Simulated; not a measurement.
Reactions of `CC(C)CC(C)(C)C`.

Computed with an electronic-structure code on PBE0-D4/def2-TZVP structures; ΔE is electronic, products minus reactants. CBS: MP2 limit from def2 TZ/QZ plus the TZ coupled-cluster correction, frozen cores. This one scheme is used for every species. Functionals use def2-TZVPP. Elements past krypton have def2 core potentials. For Cd, Ge, In, Se, Zr outer-core shells are correlated without core-valence functions, which leaves a few kJ/mol of doubt a bond. Scalar relativity is left out up to krypton. Each species was taken in one conformer, which may not be the lowest.

```
                                                                                      reaction  ωB97M-V (kcal/mol)  MP2/CBS(def2) (kcal/mol)
                          `CC(C)CC(C)(C)C` + `[OH][Cd][OH]` → `CC(C)[O][Cd][OH]` + `CC(C)(C)C`                 4.4                       7.3
                          `CC(C)CC(C)(C)C` + `[F][AlH][SeH]` → `C[Se][AlH][F]` + `CC(C)CC(C)C`                 2.2                       2.3
                                                 `CC(C)CC(C)(C)C` + H₂O → `CC(C)(C)CO` + `CCC`                 7.4                      11.8
                          `CC(C)CC(C)(C)C` + `[OH][Ge][Cl]` → `CC(C)(C)[O][Ge][Cl]` + `CC(C)C`                 3.5                       4.9
                  `CC(C)CC(C)(C)C` + `CC[O][InH][Cl]` → `CC[O][In]([CH3])[Cl]` + `CC(C)CC(C)C`                -8.2                     -10.1
                                           `CC(C)CC(C)(C)C` + `OBS` → `CC(C)OBS` + `CC(C)(C)C`                 1.6                       4.0
`CC(C)CC(C)(C)C` + `[CH3][Zr]([NH2])([OH])[OH]` → `C[O][Zr]([CH3])([NH2])[OH]` + `CCCC(C)(C)C`                10.0                      11.9
                             `CC(C)CC(C)(C)C` + `CC(=O)CC=O` → `CC(=O)CC(=O)CC(C)C` + `CC(C)C`               -10.0                      -9.2
                                  `CC(C)CC(C)(C)C` + `[SH][GeH]` → `C[S][GeH]` + `CCCC(C)(C)C`                -0.8                      -2.1
                                                 `CC(C)CC(C)(C)C` + H–F → `CC(C)CF` + `CC(C)C`                 5.9                      12.6
```

Give the CCSD(T)/CBS values in the same order. (An estimate is asked.)

Computed: 5.5, 2.2, 9.7, 3.7, -9.4, 2.5, 10.5, -9.5, -1.5, 9.2 kcal/mol.

Largest T1 diagnostic: 0.017, for `[OH][Cd][OH]`.

Wall times of runs on species here (2 to 26 atoms): PBE0-D4/def2-TZVPP single point (26 runs), 0.15 to 25 s each on 2 to 6 threads, plus one NVIDIA H100 GPU for 12 of the runs; wB97M-V/def2-TZVPP single point (26 runs), 0.55 to 34 s each on 2 to 6 threads, plus one NVIDIA H100 GPU for 12 of the runs; PBE0-D4/def2-TZVP relaxation (26 runs), 0.76 to 87 s each on 2 to 6 threads, plus one NVIDIA H100 GPU for 12 of the runs; PBE0-D4/def2-TZVP vibrational analysis (18 runs), 0.8 s to 4.1 min each on 2 to 4 threads, plus one NVIDIA H100 GPU for 4 of the runs. They ran on various AMD EPYC, Arm Neoverse and Intel Xeon processors (where recorded). Some hosts and some GPUs were shared with other jobs. The program was a development build.
